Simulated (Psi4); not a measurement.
Here is a job for Psi4.
```
memory 2 GB

molecule {
0 1
C    -2.08539302   -0.43002418    0.05735758
Si   -0.22565362   -0.04653152    0.00620648
Cl    0.68040569   -1.19502435   -1.39062803
Cl    0.06775652    1.90072752   -0.45554951
Cl    0.60976201   -0.42568869    1.80882858
H    -2.26630565   -1.46926637    0.31744164
H    -2.59468576    0.18660249    0.79274175
H    -2.55221147   -0.24599592   -0.90628735
}

set {
  basis sto-3g
}

energy('ccsd(t)')
print_variables()
```

Task: What does this run give for the MP2 correlation energy, number of basis functions?

Result: 
| Property | Result |
|---|---|
| MP2 correlation energy | -0.1028 Eh |
| number of basis functions | 44 |
